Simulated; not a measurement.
Calculated with an electronic-structure code (gas phase, PBE0-D4/def2-TZVP geometries, no zero-point term in ΔE). CCSD(T)/CBS adds triple-zeta CCSD(T) − MP2 to the extrapolated MP2 energy (def2 sets, frozen cores). DFT in def2-TZVPP. B3LYP here is the variant with VWN-RPA as its local correlation; programs differ in this. One conformer a species, not always the lowest. Close contacts that the SMILES don't draw, and that count in the energies: H···B 1.32 Å in `CB[BH][AlH][NH2]`.

`CB[BH][AlH][NH2]` + `C[SiH2]Cl` → `[NH2][AlH][CH2][SiH2]Cl` + `BBC`  (formal exchange of groups at the Al–B bond)

Q: Is it downhill or uphill in electronic energy at CCSD(T)/CBS, and by how much? (An estimate is asked.)

A: Computed: Uphill: ΔE = +6.6 kcal/mol.

Q: What do these levels give: r2SCAN, B3LYP, MP2/def2-TZVPP, CCSD(T)/def2-TZVPP, MP2/CBS(def2), CCSD/CBS(def2)? (An estimate is asked.)

A: The calculation gave: r2SCAN 9.2, B3LYP 3.3, MP2/def2-TZVPP 8.1, CCSD(T)/def2-TZVPP 6.1, MP2/CBS(def2) 8.6, CCSD/CBS(def2) 3.6 kcal/mol.

Largest T1 diagnostic among the species: 0.012.

From PBE to PBE0 (25 % exact exchange), in def2-TZVPP and without D4, ΔE moves by −2.9 kcal/mol. The D4 term adds −0.8 kcal/mol with B3LYP and −0.5 kcal/mol with PBE0; it sums over pairs of atoms, weighted by their polarisabilities, and B3LYP, whose exchange is more repulsive, gets the larger term.

Wall times of runs on species here (8 to 13 atoms): PBE0-D4/def2-TZVPP single point (4 runs), 1.8 to 3.3 s each; CCSD(T)/def2-TZVPP single point (4 runs), 21 s to 2.4 min each. They ran on 2 to 4 threads of Arm Neoverse V1 or Intel Xeon Platinum 8488C (where recorded). Some hosts were shared, so the times are rough. The program was a development build.
